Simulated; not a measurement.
The numbers below are computed, except where a source is named.
Db, configuration [Rn] 5f14 6d3 7s2. Level of theory: scalar-relativistic Kohn-Sham, exchange-only LDA, spin-polarised, spherical densities, point nucleus; open shells are filled with parallel spins first (spin-orbit coupling, left out, can overturn this in heavy ions) (a radial shooting solver on a logarithmic mesh with Libxc functionals).

Unscreened Slater integrals over Kohn-Sham orbitals (cm^-1). They are taken over the spin-up orbitals.

integral,value
"F0(6d,6d)",78430
"F2(6d,6d)",39432
"F4(6d,6d)",25530
"F0(6d,7s)",69291
"G2(6d,7s)",28527
"F0(6d,5f)",102450
"F2(6d,5f)",26717
"F4(6d,5f)",12857
"G1(6d,5f)",11313
"G3(6d,5f)",8974.4
"G5(6d,5f)",6897.2
"F0(6d,6p)",96627
"F2(6d,6p)",41978
"G1(6d,6p)",43981
"G3(6d,6p)",27247
"F0(7s,7s)",64101
"F0(7s,5f)",82250
"G3(7s,5f)",3540.8
"F0(7s,6p)",79044
"G1(7s,6p)",8566.8
"F0(5f,5f)",220450
"F2(5f,5f)",110110
"F4(5f,5f)",72391
"F6(5f,5f)",53376
"F0(5f,6p)",161670
"F2(5f,6p)",66913
"G2(5f,6p)",38268
"G4(5f,6p)",29004
"F0(6p,6p)",138990
"F2(6p,6p)",75800

Derived for the open shells (J is the average intra-shell exchange parameter used in DFT+U). 6d: Racah B = F2/49 - 5 F4/441 = 515.3 cm^-1, C = 35 F4/441 = 2026 cm^-1, C/B = 3.93, F4/F2 = 0.647, J = (F2 + F4)/14 = 4640 cm^-1.

Cost: the calculation behind this took 0.46 s on one thread (processor not recorded).
